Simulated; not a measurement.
Results of a calculation; reference values are marked as such.
How relativity changes the ionisation of neutral dubnium ([Rn] 5f14 6d3 7s2) to Db+ ([Rn] 5f14 6d2 7s2). Spin-unpolarised spherical Kohn-Sham, PBE, point nucleus unless stated (finite: rms radius 5.9599 fm), a radial shooting solver on a logarithmic mesh with Libxc functionals. A level marked "c x" has the speed of light scaled by that factor and shares open shells by 2j + 1; other Dirac levels either fill j = l - 1/2 first or share by 2j + 1.

\begin{tabular}{lrrrrr}
level & E(Db) (hartree) & E(Db+) (hartree) & IE (eV) & HOMO & <r> HOMO (bohr) \\ \hline
non-rel. & -35130.5706 & -35130.2270 & 9.348 & 7s & 3.946 \\
scalar-rel. & -39519.6226 & -39519.3796 & 6.610 & 6d & 2.566 \\
scalar-rel., finite nucleus & -39448.2252 & -39447.9812 & 6.638 & 6d & 2.563 \\
Dirac, 2j+1 shares & -39792.9931 & -39792.7486 & 6.653 & 6d5/2 & 2.690 \\
Dirac, low j first & -39793.0653 & -39792.8073 & 7.022 & 6d3/2 & 2.471 \\
Dirac, 2j+1 shares, finite nucleus & -39719.1874 & -39718.9419 & 6.681 & 6d5/2 & 2.686 \\
Dirac, c x 1.25 & -37677.4406 & -37677.1591 & 7.659 & 6d5/2 & 2.512 \\
Dirac, c x 2 & -36002.8064 & -36002.4867 & 8.701 & 7s1/2 & 3.773 \\
Dirac, c x 10 & -35163.1647 & -35162.8221 & 9.323 & 7s1/2 & 3.939 \\
\end{tabular}

NIST Atomic Spectra Database: 6.8 eV (theoretical). The relativistic part of the total energy of Db is -4589 hartree (Dirac, 2j+1 shares, finite nucleus), 13 % of the non-relativistic value. Spin polarisation and multiplet splitting of open shells are left out at every level.

Beside tabulated values, note that relativity, absent from the non-relativistic runs, is large for the heavy elements, and spin-unpolarised runs miss the spin-polarisation part of the exchange energy of open shells, and scalar-relativistic runs lack spin-orbit coupling.

Time and hardware: 18 timed runs behind this took 0.15 to 0.25 s of wall time each (median 0.23 s), on one thread (processor not recorded).
